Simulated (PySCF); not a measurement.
Geometry:
```
atom   x (Å)   y (Å)   z (Å)
  C1  -2.560   1.151  -1.320
  C2  -1.874   0.531  -0.106
  C3  -2.219   1.299   1.164
  C4  -2.239  -0.940   0.024
  S5  -0.044   0.759  -0.439
 Si6   1.038  -0.732   0.634
  C7   0.975  -2.469  -0.051
 Cl8   0.477  -0.833   2.645
 Si9   3.210   0.143   0.522
 C10   3.570   1.121  -1.018
Cl11   4.529  -1.467   0.611
Cl12   3.539   1.328   2.184
 H13  -2.313   0.603  -2.241
 H14  -2.265   2.202  -1.453
 H15  -3.652   1.119  -1.179
 H16  -3.304   1.230   1.356
 H17  -1.687   0.890   2.034
 H18  -1.954   2.362   1.067
 H19  -1.780  -1.391   0.917
 H20  -3.332  -1.034   0.135
 H21  -1.935  -1.511  -0.865
 H22   0.009  -2.956   0.141
 H23   1.773  -3.064   0.418
 H24   1.149  -2.440  -1.137
 H25   4.587   1.541  -0.983
 H26   2.845   1.944  -1.112
 H27   3.483   0.472  -1.902
```

No solvent model, relativity neglected, one averaged value for each set of equivalent atoms, one conformer. Coordinates at the PBE0-D3(BJ)/def2-SVP level; shieldings: GIAO KT3/pcSseg-1; PySCF 2.14.

Referencing at the same level of theory: 13C (σ = 182.31 ppm), 1H (σ = 31.32 ppm), 29Si (σ = 365.51 ppm) against TMS; CS2 for 33S (σ = 516.28 ppm); 35Cl (σ = 934.56 ppm) vs HCl.

```tsv
atoms	nucleus	count	δ (ppm)
S5	33S	1	31
Cl11	35Cl	1	74
Si6	29Si	1	23.9
C10	13C	1	8.9
C1/C3/C4	13C	3	35.2
Cl12	35Cl	1	73
C2	13C	1	?
Cl8	35Cl	1	39
C7	13C	1	?
Si9	29Si	1	?
H25/H26/H27	1H	3	0.70
H13/H14/H15/H16/H17/H18/H19/H20/H21	1H	9	1.55
H22/H23/H24	1H	3	?
```

Estimate the values marked ?.

Answers


- C2: 57.5 ppm, fully substituted sp3 carbon bonded to S
- C7: 10.3 ppm, methyl carbon bonded to Si; an electropositive neighbour leaves it electron-rich and shielded
- H22/H23/H24: 0.88 ppm, hydrogen on a methyl carbon bonded to Si; an electropositive neighbour shields it, as in TMS itself
- Si9: 41.0 ppm, silicon bonded to C, 2 Cl, Si

Shifts are as computed, not scaled to solution data. Of 1328 compounds with measured shifts, 309 miss one by over three times the rms of a fit or turn the order of signals round; such compounds aren't used in these exercises. Signals without a measured value on file couldn't be tested in this way.

The KT3/pcSseg-1 NMR shielding run behind this (27 atoms in its input) took 75 s of wall time on 2 threads of Intel Xeon Platinum 8488C, with a peak memory of 2.1 GiB. The host was shared with other jobs.
